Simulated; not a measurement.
Z-matrix (Å, degrees):
```
Mo
O 1 1.848
C 1 2.986 2 19.9
S 1 2.100 2 106.3 3 -65.5
O 1 1.871 2 86.7 3 36.1
F 1 1.909 2 147.7 3 105.0
O 1 1.845 2 93.2 3 -173.8
H 3 1.092 1 134.2 2 23.7
H 3 1.095 1 102.2 2 -110.0
H 3 1.096 1 89.0 2 140.7
C 5 1.396 1 133.9 2 177.8
C 7 1.393 1 139.9 2 -138.7
H 11 1.093 5 109.0 1 -156.7
H 11 1.096 5 109.5 1 83.6
H 11 1.093 5 110.4 1 -36.5
H 12 1.094 7 109.8 1 112.4
H 12 1.094 7 109.1 1 -128.0
H 12 1.095 7 109.6 1 -8.0
```

Charge 0, multiplicity 1. Mo: def2 effective core potential.

Task: List the r2SCAN/def2-TZVPP orbital energies in eV (the Gaussian-basis code of the program). (Best estimate.)

Result: The calculation gave: Occupied: -2408.78, -665.12, -516.62, -516.55, -516.28, -274.58, -274.58, -274.35, -213.23, -157.23, -157.22, -157.19, -71.38, -44.52, -44.50, -44.30, -29.42, -26.90, -26.69, -26.37, -17.95, -17.78, -17.43, -17.25, -13.11, -12.63, -12.47, -12.26, -11.96, -11.76, -11.63, -11.54, -11.14, -10.74, -9.92, -9.38, -8.89, -8.73, -8.35, -7.94, -7.76, -7.45, -7.31, -6.79, -6.45. Lowest empty: -3.58, -2.87, -2.61, -1.55, 0.22, 0.55, 1.25, 1.53.
